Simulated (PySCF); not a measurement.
C6H7OP.
Atom-mapped SMILES: `[CH3:1]/[CH:2]=[P:3]\[c:4]1[cH:5][cH:6][cH:7][o:8]1`

NICS is the negative of the GIAO shielding at a point without a nucleus: at the ring centre (0) and 1 Å above and below it (1); zz is the component along the ring normal. Level: GIAO PBE0/pcSseg-1 (PySCF, non-relativistic, gas phase) on the GFN2-xTB geometry, one conformer.

Ring bond lengths (Å), with Mayer bond orders in brackets: C4–C5 1.377 (1.51), C5–C6 1.409 (1.29), C6–C7 1.362 (1.58), C7–O8 1.340 (1.09), O8–C4 1.353 (1.01).

Task: What do the NICS probes read (ppm)?

Result: 
| ring | type | NICS(0) | NICS(1), two faces | NICS(1)zz, two faces | rms pucker (Å) | centre to ring atoms, mean (Å) |
| --- | --- | --- | --- | --- | --- | --- |
| C4–C5–C6–C7–O8 | 5-membered ring with O; formal bonds all aromatic | -11.4 | -10.3 / -10.2 | -26.1 / -25.7 | 0.00 | 1.16 |

Task: What do they say, and how far can they be read as aromaticity?

Result: 
- C4–C5–C6–C7–O8: mean NICS(1)zz -25.9 ppm, shielded, aromatic by this magnetic criterion (flat ring, no four-coordinate atom).

Task: What does the geometric index give? HOMA = 1 − mean of α(R − Ropt)² over the ring bonds, with Krygowski's 1993 parameters (CC: Ropt 1.388 Å, α 257.7 Å⁻²; CO: Ropt 1.265 Å, α 157.38 Å⁻²).

Result: 
- C4–C5–C6–C7–O8: HOMA 0.51; the largest term is that of O8–C4, α(R − Ropt)² = 1.23.

The values belong to the conformer `[CH3:1]/[CH:2]=[P:3]\[c:4]1[cH:5][cH:6][cH:7][o:8]1`: C2–P3–C4–C5 -175°.

Timing: the PBE0/pcSseg-1 NMR shielding run behind this (15 atoms in its input) needed 24 s on one thread (processor not recorded).
